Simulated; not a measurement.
The uranium ion U+, configuration [Hg] 5f5 6p4 7s2 (not the ground configuration).

All-electron calculation, scalar-relativistic Kohn-Sham, XLYP, spin-polarised, spherical densities, finite nucleus; open shells are filled with parallel spins first (spin-orbit coupling, left out, can overturn this in heavy ions); Fermi nuclear charge, rms radius 5.8571 fm. Program: a radial shooting solver on a logarithmic mesh with Libxc functionals.

Energy parts (hartree):
part                       energy
total                 -27962.5076
kinetic                32839.5356
electron-nucleus      -70724.7453
Hartree                10397.0634
exchange-correlation    -474.3613

Orbitals (lengths in bohr, moments of r in powers of bohr):
\begin{tabular}{lrrr}
orbital & occ. & eigenvalue (hartree) & <r^4> \\ \hline
1s up & 1 & -4260.735 & 1.960e-07 \\
1s down & 1 & -4260.732 & 1.960e-07 \\
2s up & 1 & -796.8826 & 0.00002684 \\
2s down & 1 & -796.8810 & 0.00002684 \\
2p up & 3 & -662.6051 & 0.00002440 \\
2p down & 3 & -662.6028 & 0.00002440 \\
3s up & 1 & -201.2955 & 0.0009467 \\
3s down & 1 & -201.2795 & 0.0009466 \\
3p up & 3 & -163.9952 & 0.001128 \\
3p down & 3 & -163.9786 & 0.001128 \\
3d up & 5 & -131.5016 & 0.0008709 \\
3d down & 5 & -131.4884 & 0.0008708 \\
4s up & 1 & -51.37553 & 0.01915 \\
4s down & 1 & -51.36314 & 0.01915 \\
4p up & 3 & -39.18305 & 0.02659 \\
4p down & 3 & -39.17218 & 0.02658 \\
4d up & 5 & -26.87155 & 0.03347 \\
4d down & 5 & -26.85976 & 0.03344 \\
4f up & 7 & -13.82078 & 0.03881 \\
4f down & 7 & -13.80372 & 0.03869 \\
5s up & 1 & -11.52717 & 0.3496 \\
5s down & 1 & -11.47242 & 0.3466 \\
5p up & 3 & -7.77053 & 0.5815 \\
5p down & 3 & -7.69929 & 0.5737 \\
5d up & 5 & -3.81734 & 1.233 \\
5d down & 5 & -3.72391 & 1.205 \\
5f up & 5 & -0.36876 & 19.03 \\
5f down & 0 & -0.25305 & 32.66 \\
6s up & 1 & -2.02597 & 8.577 \\
6s down & 1 & -1.88863 & 8.877 \\
6p up & 3 & -1.13542 & 20.37 \\
6p down & 1 & -1.01466 & 22.99 \\
6d up & 0 & -0.33490 & 146.4 \\
6d down & 0 & -0.28013 & 221.3 \\
7s up & 1 & -0.36959 & 332.2 \\
7s down & 1 & -0.34736 & 385.2 \\
7p up & 0 & -0.21371 & 1064 \\
7p down & 0 & -0.20312 & 1216 \\
\end{tabular}

The highest occupied level is 7s down at -9.452 eV. The electron density at the nucleus is 6.771e+06 e/bohr^3 (large components only). Summed over all electrons, <r^2> = 84.44 bohr^2, which gives a Langevin (diamagnetic) susceptibility term of -66.9 x 10^-6 cm^3/mol. The spin density at the nucleus is -8.55 e/bohr^3 (1s -2.57, 2s -0.11, 3s -7.65, 4s 9.17, 5s -37.77, 6s 7.14, 7s 23.24). The density falls to 0.001 e/bohr^3 at r = 5.02 bohr. Spin moment in Bohr magnetons: 7.

Run on one thread of a shared host, so times are rough (Arm Neoverse N1): 0.51 s of CPU time, 0.51 s wall, 16 iterations on 2398 mesh points.
